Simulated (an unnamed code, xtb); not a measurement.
PBE against PBE0 for silole (SMILES C1=C[SiH2]C=C1), multiplicity 1. Each level is taken at its own relaxed geometries (xtb for GFN2-xTB; the unnamed code for the rest; where no basis is named, def2-TZVP; DFT functionals carry a dispersion term only where D3 is named).

The structure compared is the lowest at PBE0 among those that both levels reach and that pass the checks made (modes over 15 cm⁻¹, clear bonding, no singlet with degenerate open orbitals and, where defined, T1 under 0.022 for singlets or 0.03 for open shells and <S²> within 0.1 of the pure value). Its geometry at PBE:

```xyz
11

C     -1.0227     0.7948    -0.3693
C      0.2252     1.3125    -0.2754
Si     1.3439    -0.0927     0.2571
C     -0.0678    -1.3234     0.3054
C     -1.1824    -0.6427    -0.0526
H     -1.8990     1.3819    -0.6632
H      0.4456     2.3579    -0.4875
H      2.0036     0.1264     1.5845
H      2.4100    -0.4310    -0.7399
H     -0.0813    -2.3831     0.5571
H     -2.1749    -1.1008    -0.1162
```
Charge 0, spin multiplicity 1.

| quantity | GFN2-xTB | PBE | PBE0 |
|---|---|---|---|
| shortest C–C bond (Å) | 1.338 | 1.354 | (withheld) |
| longest C–C bond (Å) | 1.457 | 1.481 | (withheld) |
| mean C–H bond (Å) | 1.080 | 1.092 | (withheld) |
| mean C–Si bond (Å) | 1.887 | 1.873 | (withheld) |
| mean Si–H bond (Å) | 1.464 | 1.498 | (withheld) |
| highest mode (cm⁻¹) | 3096 | 3142 | (withheld) |
| harmonic zero-point energy (kcal/mol) | 49.78 | 49.76 | (withheld) |

Task: Estimate the withheld PBE0 values from the levels shown.

Result: 
- shortest C–C bond (Å), PBE0: 1.342
- longest C–C bond (Å), PBE0: 1.477
- mean C–H bond (Å), PBE0: 1.085
- mean C–Si bond (Å), PBE0: 1.863
- mean Si–H bond (Å), PBE0: 1.489
- highest mode (cm⁻¹), PBE0: 3226
- harmonic zero-point energy (kcal/mol), PBE0: 51.51

PBE − PBE0: shortest C–C bond (Å) +0.012; longest C–C bond (Å) +0.003; mean C–H bond (Å) +0.007; mean C–Si bond (Å) +0.010; mean Si–H bond (Å) +0.010; highest mode (cm⁻¹) -85; harmonic zero-point energy (kcal/mol) -1.74.

The ab initio and DFT runs are restricted. Only some starts were tried; other isomers or loose complexes may lie lower. Modes are matched by rank, not by symmetry. 

PBE0 is itself an approximate functional, so these are differences between two approximations. Differences are taken before rounding.
Bonds are judged by distance (1.2 times the sum of covalent radii, 1.32 for bridging hydrogen, 1.5 where pieces are held stiffly; atoms across a flat four-ring of two O, N, S or halogen bridges, and doubly bridged s-block atoms, are not joined).
